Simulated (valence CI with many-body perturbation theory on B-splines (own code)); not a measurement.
## Questions on Fl10+

Computed by relativistic CI+MBPT: four valence electrons over a frozen Dirac-Fock core [Rn] 5f14, radial functions for each j: 7 s, 7 p, 8 d, 6 f, 4 g, 1 h, with the one-electron correlation potential Σ1 (screened to all orders), the two-electron term Σ2, the three-electron term Σ3, Breit, model QED; selected single and double excitations, second order for the rest, scaled by the run's own slope (own B-spline code, finite nucleus).

No measured spectrum was set against this ion. As an estimate, terms of the open shell hold to 2 to 4 % of their energy, and close levels can change places. Excitations out of the core, of the other parity, are not computed and may begin above about 42.3 eV (a cautious bound); beyond it only levels of the ground parity were kept, without lifetimes. The start configuration was taken from a lighter ion of the sequence.

Levels are named by their leading jj configuration (3d3/2^4 stands for four electrons in 3d with j = 3/2), which in mixed levels can hold well under half, so a name can repeat and another be missing.

Rates and lifetimes use the calculated energies. Strong lines usually hold to 10 to 20 %, long lifetimes can be off by a factor of two.

Question: What is the ground level?

Answer: (6d3/2^4) J=0, composition 58 % 6d⁴ ³P + 30 % 6d⁴ ⁵D + 12 % 6d⁴ ¹S.

Question: Where does the other parity begin?

Answer: At (6d3/2^3 7p1/2) J=2, 292680 cm⁻¹.

Question: How well does LS coupling describe the low levels?

Answer: Among the lowest 20 levels the leading LS term, summed over configurations, holds 47 % on average. For single configurations the figures are 47 % in LS and 93 % in jj coupling. Terms mix most in the J = 3 level at 56423 cm⁻¹, where the leading one holds 28 %.

Question: What is the ionisation energy?

Answer: 161.1 eV.

Question: Among levels below 340780 cm⁻¹, which E1 lines absorb most strongly from the ground level?

Answer: to (6d3/2^3 7p1/2) J=1 at 33.07 nm, f = 0.698; to (6d3/2^2 6d5/2 7p1/2) J=1 at 29.36 nm, f = 0.0103.

Question: Name the longest-lived excited levels whose lifetime is computed, and their main decay.

Answer: (6d3/2^2 6d5/2^2) J=6 at 101140 cm⁻¹ lives 574 ms, mostly by E2 to (6d3/2^3 6d5/2) J=4; (6d3/2^3 6d5/2) J=3 at 56423 cm⁻¹ lives 521 ms, mostly by M1 to (6d3/2^3 6d5/2) J=2; (6d3/2^3 6d5/2) J=2 at 52073 cm⁻¹ lives 16.2 ms, mostly by M1 to (6d3/2^3 6d5/2) J=1. The lifetime of (6d3/2^3 6d5/2) J=4 is too uncertain to give, and may be longer.

The run behind this took 10 min of wall time on one thread of Intel Xeon at 2.3 GHz. The host was shared with other jobs.
